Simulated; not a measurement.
## Nudged elastic band run: C4H7I

The input (input.yaml):

```yaml
crystal:
  periodic: [false, false, false]
  atoms:
    - { symbol: I, position_ang: [-2.736329, -0.419978, -0.310344] }
    - { symbol: C, position_ang: [-0.752189, 0.522787, -0.462822] }
    - { symbol: C, position_ang: [-0.021625, 0.641809, 0.894246] }
    - { symbol: C, position_ang: [0.802283, -0.621465, 0.528849] }
    - { symbol: C, position_ang: [0.353056, -0.444017, -0.945886] }
    - { symbol: H, position_ang: [-0.954858, 1.440066, -1.045323] }
    - { symbol: H, position_ang: [-0.628787, 0.627008, 1.819971] }
    - { symbol: H, position_ang: [0.600456, 1.562518, 0.903539] }
    - { symbol: H, position_ang: [1.890148, -0.598963, 0.737096] }
    - { symbol: H, position_ang: [0.374554, -1.537335, 0.982234] }
    - { symbol: H, position_ang: [1.099939, 0.114767, -1.549756] }
    - { symbol: H, position_ang: [0.050453, -1.342497, -1.517703] }
basis:
  gaussian: { orbitals: def2-SVP }
hamiltonian:
  xc: pbe
neb:
  order_check: false
  images: 7
  f_tol: 0.05
  max_iterations: 60
  final_atoms:
    - { symbol: I, position_ang: [-0.85295614, -2.3670074, 1.22148512] }
    - { symbol: C, position_ang: [-0.55548943, 0.79225915, -0.58165992] }
    - { symbol: C, position_ang: [-0.04486102, 0.66307924, 0.87789942] }
    - { symbol: C, position_ang: [0.47805232, -0.75216961, 0.53997159] }
    - { symbol: C, position_ang: [0.32981069, -0.42354082, -0.96354463] }
    - { symbol: H, position_ang: [-0.36080312, 1.7481893, -1.10616661] }
    - { symbol: H, position_ang: [-0.77557684, 0.76662115, 1.70329961] }
    - { symbol: H, position_ang: [0.81204133, 1.33870922, 1.08681835] }
    - { symbol: H, position_ang: [1.46629415, -1.06380738, 0.92496946] }
    - { symbol: H, position_ang: [-1.63526869, 0.55747253, -0.66276102] }
    - { symbol: H, position_ang: [1.31363516, -0.11596213, -1.37815157] }
    - { symbol: H, position_ang: [-0.09777741, -1.19914326, -1.6280588] }
  initial_path:
    images:
      - { positions_ang: [[-2.736329, -0.419978, -0.310344], [-0.752189, 0.522787, -0.462822], [-0.021625, 0.641809, 0.894246], [0.802283, -0.621465, 0.528849], [0.353056, -0.444017, -0.945886], [-0.954858, 1.440066, -1.045323], [-0.628787, 0.627008, 1.819971], [0.600456, 1.562518, 0.903539], [1.890148, -0.598963, 0.737096], [0.374554, -1.537335, 0.982234], [1.099939, 0.114767, -1.549756], [0.050453, -1.342497, -1.517703]] }
      - { positions_ang: [[-2.75750033, -0.57547475, -0.22772806], [-0.71635668, 0.53019061, -0.45986348], [-0.00065099, 0.64042509, 0.89697305], [0.81990567, -0.63651301, 0.5361036], [0.38108663, -0.44629028, -0.94533301], [-0.96301708, 1.43352801, -1.03946727], [-0.60243159, 0.62459879, 1.81568713], [0.65508225, 1.54795283, 0.92599245], [1.88503675, -0.62922965, 0.76351445], [0.16514314, -1.3049162, 0.80245097], [1.14178281, 0.09318854, -1.52842126], [0.06902043, -1.33275998, -1.50580758]] }
      - { positions_ang: [[-2.77867165, -0.7309715, -0.14511213], [-0.68052436, 0.53759422, -0.45690495], [0.02032302, 0.63904117, 0.8997001], [0.83752834, -0.65156102, 0.5433582], [0.40911725, -0.44856356, -0.94478002], [-0.97117616, 1.42699001, -1.03361154], [-0.57607618, 0.62218957, 1.81140326], [0.70970849, 1.53338767, 0.94844591], [1.8799255, -0.6594963, 0.7899329], [-0.04426773, -1.07249739, 0.62266794], [1.18362662, 0.07161008, -1.50708653], [0.08758785, -1.32302296, -1.49391215]] }
      - { positions_ang: [[-2.79984298, -0.88646825, -0.06249619], [-0.64469204, 0.54499783, -0.45394643], [0.04129703, 0.63765726, 0.90242715], [0.85515101, -0.66660903, 0.5506128], [0.43714788, -0.45083683, -0.94422703], [-0.97933524, 1.42045202, -1.02775581], [-0.54972077, 0.61978036, 1.80711939], [0.76433474, 1.5188225, 0.97089936], [1.87481425, -0.68976295, 0.81635134], [-0.25367859, -0.84007859, 0.44288491], [1.22547043, 0.05003162, -1.48575179], [0.10615528, -1.31328595, -1.48201673]] }
      - { positions_ang: [[-2.8210143, -1.04196499, 0.02011975], [-0.60885972, 0.55240144, -0.4509879], [0.06227103, 0.63627334, 0.90515421], [0.87277369, -0.68165704, 0.5578674], [0.4651785, -0.45311011, -0.94367404], [-0.98749432, 1.41391403, -1.02190007], [-0.52336535, 0.61737115, 1.80283552], [0.81896099, 1.50425734, 0.99335282], [1.869703, -0.7200296, 0.84276979], [-0.46308945, -0.60765978, 0.26310189], [1.26731423, 0.02845317, -1.46441705], [0.1247227, -1.30354893, -1.4701213]] }
      - { positions_ang: [[-2.32899976, -1.37322559, 0.32046109], [-0.59551715, 0.61236587, -0.48365591], [0.03548802, 0.64297482, 0.89834051], [0.77409335, -0.69928519, 0.55339345], [0.43133655, -0.44571779, -0.94864169], [-0.83082152, 1.49748285, -1.04296671], [-0.58641823, 0.65468365, 1.77795154], [0.81723107, 1.46287031, 1.0167192], [1.76885079, -0.80597405, 0.86331971], [-0.75613426, -0.3163767, 0.03163616], [1.27889447, -0.00765066, -1.44285068], [0.06909768, -1.27744751, -1.50960568]] }
      - { positions_ang: [[-1.83698522, -1.7044862, 0.62080243], [-0.58217458, 0.6723303, -0.51632391], [0.00870501, 0.64967629, 0.89152681], [0.675413, -0.71691333, 0.5489195], [0.3974946, -0.43832547, -0.95360933], [-0.67414872, 1.58105166, -1.06403334], [-0.6494711, 0.69199615, 1.75306756], [0.81550116, 1.42148328, 1.04008559], [1.66799858, -0.89191849, 0.88386963], [-1.04917907, -0.02509363, -0.19982957], [1.2904747, -0.04375448, -1.42128431], [0.01347265, -1.25134609, -1.54909005]] }
      - { positions_ang: [[-1.34497068, -2.0357468, 0.92114378], [-0.568832, 0.73229472, -0.54899192], [-0.018078, 0.65637777, 0.88471312], [0.57673266, -0.73454147, 0.54444554], [0.36365264, -0.43093314, -0.95857698], [-0.51747592, 1.66462048, -1.08509998], [-0.71252397, 0.72930865, 1.72818359], [0.81377124, 1.38009625, 1.06345197], [1.56714637, -0.97786294, 0.90441954], [-1.34222388, 0.26618945, -0.43129529], [1.30205493, -0.07985831, -1.39971794], [-0.04215238, -1.22524468, -1.58857443]] }
      - { positions_ang: [[-0.85295614, -2.3670074, 1.22148512], [-0.55548943, 0.79225915, -0.58165992], [-0.04486102, 0.66307924, 0.87789942], [0.47805232, -0.75216961, 0.53997159], [0.32981069, -0.42354082, -0.96354463], [-0.36080312, 1.7481893, -1.10616661], [-0.77557684, 0.76662115, 1.70329961], [0.81204133, 1.33870922, 1.08681835], [1.46629415, -1.06380738, 0.92496946], [-1.63526869, 0.55747253, -0.66276102], [1.31363516, -0.11596213, -1.37815157], [-0.09777741, -1.19914326, -1.6280588]] }
```

Run as:

```bash
$ dft run input.yaml --threads 2 --pin off --max-ram 3072MiB --backend cpu --events-out ev --progress --plain --runs-dir out
```

Output, in part (warnings, iteration lines, the closing report on the highest movable image, with atoms numbered from 0):

```
NEB end point (image 0): max|allowed force component| = 1.582e-2 eV/Å (the criterion of neb.relax_end_points is 1.000e-2)
NEB end point (image 8): max|allowed force component| = 1.640e-2 eV/Å (the criterion of neb.relax_end_points is 1.000e-2)
NEB iter   1: max|band force component| = 9.316e0 eV/Å  barrier→ = 6.6350 eV  barrier← = 6.6350 eV  Δτ_max = 0.2000 Å  (394 SCF iters)
NEB iter   2: max|band force component| = 3.754e0 eV/Å  barrier→ = 5.0148 eV  barrier← = 5.0149 eV  Δτ_max = 0.2000 Å  (287 SCF iters)
NEB iter   3: max|band force component| = 2.130e0 eV/Å  barrier→ = 4.8041 eV  barrier← = 4.8041 eV  Δτ_max = 0.1937 Å  (230 SCF iters)
NEB iter   4: max|band force component| = 1.725e0 eV/Å  barrier→ = 4.7766 eV  barrier← = 4.7767 eV  Δτ_max = 0.2000 Å  (234 SCF iters)
NEB iter   5: max|band force component| = 1.522e0 eV/Å  barrier→ = 4.4567 eV  barrier← = 4.4567 eV  Δτ_max = 0.2000 Å  (244 SCF iters)
NEB iter   6: max|band force component| = 1.598e0 eV/Å  barrier→ = 3.8838 eV  barrier← = 3.8838 eV  Δτ_max = 0.2000 Å  (235 SCF iters)
NEB iter   7: max|band force component| = 1.143e0 eV/Å  barrier→ = 3.0204 eV  barrier← = 3.0204 eV  Δτ_max = 0.1008 Å  (246 SCF iters)
NEB iter   8: max|band force component| = 1.158e0 eV/Å  barrier→ = 2.7385 eV  barrier← = 2.7385 eV  Δτ_max = 0.1004 Å  (242 SCF iters)
NEB iter   9: max|band force component| = 9.534e-1 eV/Å  barrier→ = 2.6646 eV  barrier← = 2.6647 eV  Δτ_max = 0.1011 Å  (243 SCF iters)
NEB iter  10: max|band force component| = 7.491e-1 eV/Å  barrier→ = 2.5636 eV  barrier← = 2.5636 eV  Δτ_max = 0.1016 Å  (254 SCF iters)
NEB iter  11: max|band force component| = 1.050e0 eV/Å  barrier→ = 2.6046 eV  barrier← = 2.6046 eV  Δτ_max = 0.0505 Å  (261 SCF iters)
NEB iter  12: max|band force component| = 6.035e-1 eV/Å  barrier→ = 2.6249 eV  barrier← = 2.6250 eV  Δτ_max = 0.0506 Å  (264 SCF iters)
NEB iter  13: max|band force component| = 5.581e-1 eV/Å  barrier→ = 2.6151 eV  barrier← = 2.6152 eV  Δτ_max = 0.0505 Å  (264 SCF iters)
NEB iter  14: max|band force component| = 6.017e-1 eV/Å  barrier→ = 2.5856 eV  barrier← = 2.5857 eV  Δτ_max = 0.0250 Å  (271 SCF iters)
NEB iter  15: max|band force component| = 4.984e-1 eV/Å  barrier→ = 2.5662 eV  barrier← = 2.5662 eV  CI = image 5  Δτ_max = 0.0250 Å  (251 SCF iters)
NEB iter  16: max|band force component| = 3.999e-1 eV/Å  barrier→ = 2.5605 eV  barrier← = 2.5605 eV  CI = image 5  Δτ_max = 0.0502 Å  (245 SCF iters)
NEB iter  17: max|band force component| = 7.025e-1 eV/Å  barrier→ = 2.5388 eV  barrier← = 2.5388 eV  CI = image 5  Δτ_max = 0.0502 Å  (239 SCF iters)
NEB iter  18: max|band force component| = 8.123e-1 eV/Å  barrier→ = 2.5221 eV  barrier← = 2.5221 eV  CI = image 5  Δτ_max = 0.1008 Å  (242 SCF iters)
NEB iter  19: max|band force component| = 7.160e-1 eV/Å  barrier→ = 2.4885 eV  barrier← = 2.4886 eV  CI = image 5  Δτ_max = 0.2000 Å  (239 SCF iters)
NEB iter  20: max|band force component| = 6.213e-1 eV/Å  barrier→ = 2.4223 eV  barrier← = 2.4223 eV  CI = image 5  Δτ_max = 0.2000 Å  (231 SCF iters)
NEB iter  21: max|band force component| = 3.905e-1 eV/Å  barrier→ = 2.3705 eV  barrier← = 2.3705 eV  CI = image 5  Δτ_max = 0.1721 Å  (225 SCF iters)
NEB iter  22: max|band force component| = 1.258e0 eV/Å  barrier→ = 2.3639 eV  barrier← = 2.3640 eV  CI = image 5  Δτ_max = 0.0854 Å  (220 SCF iters)
NEB iter  23: max|band force component| = 5.467e-1 eV/Å  barrier→ = 2.3687 eV  barrier← = 2.3687 eV  CI = image 5  Δτ_max = 0.1743 Å  (219 SCF iters)
NEB iter  24: max|band force component| = 3.771e-1 eV/Å  barrier→ = 2.4129 eV  barrier← = 2.4129 eV  CI = image 5  Δτ_max = 0.0867 Å  (225 SCF iters)
NEB iter  25: max|band force component| = 3.047e-1 eV/Å  barrier→ = 2.4047 eV  barrier← = 2.4047 eV  CI = image 5  Δτ_max = 0.0704 Å  (220 SCF iters)
NEB iter  26: max|band force component| = 1.292e-1 eV/Å  barrier→ = 2.3896 eV  barrier← = 2.3896 eV  CI = image 5  Δτ_max = 0.0169 Å  (226 SCF iters)
NEB iter  27: max|band force component| = 5.054e-2 eV/Å  barrier→ = 2.3874 eV  barrier← = 2.3874 eV  CI = image 5  Δτ_max = 0.0185 Å  (225 SCF iters)
NEB iter  28: max|band force component| = 8.684e-2 eV/Å  barrier→ = 2.3866 eV  barrier← = 2.3866 eV  CI = image 5  Δτ_max = 0.0093 Å  (226 SCF iters)
NEB iter  29: max|band force component| = 3.896e-2 eV/Å  barrier→ = 2.3865 eV  barrier← = 2.3865 eV  CI = image 5  Δτ_max = 0.0000 Å  (733 SCF iters)
Total energy: -12350.65644812 eV, -453.8782528927 hartree
Atom 0 at    -2.606635    -1.987359     0.685928 Å, force    -0.000071    -0.002958     0.001736 eV/Å
Atom 1 at    -0.443018     0.370157    -0.318161 Å, force     0.005199     0.037673    -0.017230 eV/Å
Atom 2 at     0.407697     0.881754     0.919069 Å, force    -0.008592    -0.000649     0.004768 eV/Å
Atom 3 at     0.716100    -0.445704     0.401900 Å, force     0.038731    -0.013746     0.014281 eV/Å
Atom 4 at     0.820485    -0.262347    -1.040471 Å, force    -0.004733    -0.006510    -0.004211 eV/Å
Atom 5 at    -0.968186     1.155900    -0.888115 Å, force    -0.012998    -0.008611     0.001001 eV/Å
Atom 6 at    -0.127912     0.946361     1.880879 Å, force     0.001814    -0.000898    -0.001619 eV/Å
Atom 7 at     1.086062     1.719943     0.676444 Å, force    -0.000047    -0.000630     0.000733 eV/Å
Atom 8 at     0.375288    -1.386321     0.881405 Å, force    -0.014118    -0.001066    -0.002119 eV/Å
Atom 9 at    -1.338287    -0.401528    -0.046120 Å, force    -0.005916    -0.002750     0.000380 eV/Å
Atom 10 at     1.530646     0.488501    -1.432622 Å, force    -0.000372    -0.001230     0.000373 eV/Å
Atom 11 at     0.624862    -1.134658    -1.686034 Å, force     0.001103     0.001373     0.001908 eV/Å
Dipole moment:     1.423639     1.140028    -0.409862 e Å
```

The run converged. The profile has 2 maxima (images 2, 5) with wells between them (image 4): this band takes more than one step, which may be the mechanism or a detour left from its start path. Neighbouring images differ by up to 1.8 eV, so the band resolves the path poorly. A vibrational analysis at the climbing image gives one clearly imaginary mode, 304i cm⁻¹: a first-order saddle point. The orbitals stay closed-shell, which can raise the energy where a bond breaks towards radicals; this wasn't checked here.

Final band (atoms are numbered from 1 in the order of the input):

| image | path coordinate (Å) | energy (eV) | I1–C2 (Å) | C4–H10 (Å) | I1–C4 (Å) |
| --- | --- | --- | --- | --- | --- |
| 0 | 0.00 | 0.00 | 2.20 | 1.11 | 3.64 |
| 1 | 1.21 | 0.31 | 2.30 | 1.11 | 3.27 |
| 2 | 2.41 | 2.07 | 3.25 | 1.13 | 3.42 |
| 3 | 3.62 | 1.95 | 3.40 | 1.87 | 3.56 |
| 4 | 4.83 | 1.57 | 3.95 | 2.49 | 3.84 |
| 5 | 6.03 | 2.39 | 3.35 | 2.10 | 3.67 |
| 6 | 7.16 | 1.82 | 3.37 | 2.33 | 3.16 |
| 7 | 8.29 | 0.23 | 3.28 | 2.46 | 2.28 |
| 8 | 9.41 | 0.00 | 3.65 | 2.76 | 2.20 |

Time of the run: 6.7 min on 2 threads of AMD EPYC 7R43 64-Core Processor (Zen 3) (shared host), peak memory 0.27 GiB.
